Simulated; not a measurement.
**What each rung costs, and what it gives**

Saddle point of CH4BClO, closed shell (CH₄BClO ([CH3][O][BH][Cl]) → CH₃BO ([BH]1[CH2][O]1) + HCl; bonds formed: B1–C4, Cl2–H5; bonds broken: B1–Cl2, C4–H5), PBE0-D4/def2-TZVP structure:

B1  (-0.307, -0.755, 0.196)
Cl2  (1.482, -1.145, -1.119)
O3  (-0.033, -0.114, 1.348)
C4  (-0.200, 0.832, 0.255)
H5  (0.535, -0.038, -0.911)
H6  (-1.029, -1.620, -0.157)
H7  (-1.133, 1.389, 0.281)
H8  (0.685, 1.449, 0.109)
(Å)

Barriers are electronic and count from the start structure reached by relaxing down the imaginary mode.

Computed with an electronic-structure code (basis: as named in each row); correlated methods freeze the cores. B3LYP uses VWN-RPA correlation. Extrapolation: Hartree–Fock as exp(−7.88 √X), correlation as X^−2.97.

Times are rough, for one single point on 2 threads of a shared host (Arm Neoverse V1).

The estimate by CCSD(T) at an estimated basis limit (MP2 extrapolated from triple and quadruple zeta, plus CCSD(T) − MP2 in triple zeta) is 3.335 eV.

```json
{"method": "HF", "basis": "STO-3G", "time (s)": "under 1", "barrier (eV)": "5.349", "method less estimate": "2.014"}
{"method": "PBE-D4", "basis": "STO-3G", "time (s)": "under 1", "barrier (eV)": "3.685", "method less estimate": "0.350"}
{"method": "SPW92", "basis": "def2-SVP", "time (s)": "under 1", "barrier (eV)": "2.751", "method less estimate": "-0.584"}
{"method": "PBE-D4", "basis": "def2-SVP", "time (s)": "under 1", "barrier (eV)": "2.874", "method less estimate": "-0.461"}
{"method": "B3LYP-D4", "basis": "6-31G", "time (s)": "under 1", "barrier (eV)": "3.855", "method less estimate": "0.520"}
{"method": "PBE0-D4", "basis": "def2-SVP", "time (s)": "1", "barrier (eV)": "3.146", "method less estimate": "-0.189"}
{"method": "SPW92", "basis": "def2-TZVPP", "time (s)": "1", "barrier (eV)": "2.712", "method less estimate": "-0.623"}
{"method": "PBE-D4", "basis": "def2-TZVPP", "time (s)": "2", "barrier (eV)": "2.843", "method less estimate": "-0.492"}
{"method": "BLYP-D4", "basis": "def2-TZVPP", "time (s)": "2", "barrier (eV)": "3.096", "method less estimate": "-0.239"}
{"method": "BHLYP-D4", "basis": "def2-TZVPP", "time (s)": "3", "barrier (eV)": "3.620", "method less estimate": "0.285"}
{"method": "CCSD(T)", "basis": "def2-SVP", "time (s)": "3", "barrier (eV)": "3.491", "method less estimate": "0.157"}
{"method": "PBE0-D4", "basis": "def2-TZVPP", "time (s)": "3", "barrier (eV)": "3.103", "method less estimate": "-0.232"}
{"method": "B3LYP-D4", "basis": "def2-TZVPP", "time (s)": "3", "barrier (eV)": "3.295", "method less estimate": "-0.040"}
{"method": "wB97M-V", "basis": "def2-SVP", "time (s)": "4", "barrier (eV)": "3.292", "method less estimate": "-0.043"}
{"method": "CAM-B3LYP-D4", "basis": "def2-TZVPP", "time (s)": "4", "barrier (eV)": "3.407", "method less estimate": "0.072"}
{"method": "r2SCAN-D4", "basis": "def2-TZVPP", "time (s)": "5", "barrier (eV)": "3.047", "method less estimate": "-0.288"}
{"method": "r2SCAN0-D4", "basis": "def2-TZVPP", "time (s)": "6", "barrier (eV)": "3.226", "method less estimate": "-0.109"}
{"method": "RPA on PBE", "basis": "def2-TZVPP", "time (s)": "6", "barrier (eV)": "3.314", "method less estimate": "-0.021"}
{"method": "B2PLYP", "basis": "def2-TZVPP", "time (s)": "6", "barrier (eV)": "3.351", "method less estimate": "0.016"}
{"method": "PBE-QIDH", "basis": "def2-TZVPP", "time (s)": "6", "barrier (eV)": "3.294", "method less estimate": "-0.041"}
{"method": "wB97X-V", "basis": "def2-TZVPP", "time (s)": "10", "barrier (eV)": "3.329", "method less estimate": "-0.006"}
{"method": "B97M-V", "basis": "def2-TZVPP", "time (s)": "10", "barrier (eV)": "3.222", "method less estimate": "-0.113"}
{"method": "wB97M-V", "basis": "def2-TZVPP", "time (s)": "11", "barrier (eV)": "3.268", "method less estimate": "-0.067"}
{"method": "MP2", "basis": "def2-QZVPP", "time (s)": "26", "barrier (eV)": "3.263", "method less estimate": "-0.072"}
{"method": "CCSD(T)", "basis": "def2-TZVPP", "time (s)": "68", "barrier (eV)": "3.357", "method less estimate": "0.022"}
```

All methods are single points on the PBE0-D4 structures.

The T1 diagnostic stays at or below 0.015.

Labels in which every atom is bracketed show which atoms are joined, not bond orders.
